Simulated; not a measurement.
Values are calculated unless marked as measured or tabulated.
Problem. These are the eigenvalues of the occupied orbitals of an atom or ion with whole-number occupations (eV). Level of theory: scalar-relativistic Kohn-Sham, r2SCAN, spin-polarised, spherical densities, finite nucleus; meta-GGA in the generalised Kohn-Sham scheme; Fermi nuclear charge, rms radius of each element as measured or else 0.836 A^(1/3) + 0.57 fm (a radial shooting solver on a logarithmic mesh with Libxc functionals).

| orbital | eigenvalue |
|---|---|
| 1s up | -135633.7 |
| 1s down | -135633.7 |
| 2s up | -26034.56 |
| 2s down | -26034.56 |
| 2p up | -21117.30 |
| 2p down | -21117.29 |
| 3s up | -6721.711 |
| 3s down | -6720.969 |
| 3p up | -5372.580 |
| 3p down | -5371.792 |
| 3d up | -4309.973 |
| 3d down | -4309.370 |
| 4s up | -1783.681 |
| 4s down | -1783.335 |
| 4p up | -1342.775 |
| 4p down | -1342.563 |
| 4d up | -936.0693 |
| 4d down | -935.7962 |
| 4f up | -520.3388 |
| 4f down | -519.7316 |
| 5s up | -408.8165 |
| 5s down | -406.7945 |
| 5p up | -269.6274 |
| 5p down | -266.8236 |
| 5d up | -131.9373 |
| 5d down | -128.5777 |
| 6s up | -60.1273 |
| 6s down | -57.5155 |
| 6p up | -27.3076 |
| 6p down | -25.6092 |
| 5f up | -6.9277 |
| 7s up | -5.5393 |
| 5f down | -3.8199 |
| 7p up | -1.9716 |

Which element is it, and in what charge state? The configuration may be excited. Open shells, if any, are filled with parallel spins first.

Solution. Z = 98, californium, charge 0: Cf in [Rn] 5f10 7s1 7p1. The list shows which subshells hold electrons but not how many an open one holds; the 1s level, -4984.4 hartree, gives Z - s = 99.8 by -(Z - s)^2/2, which with screening and relativity narrows Z to a few neighbours, and the depths of the outer levels then fix element, charge and occupations together.

Run time: the run behind this took 0.25 s of wall time on one thread (processor not recorded).
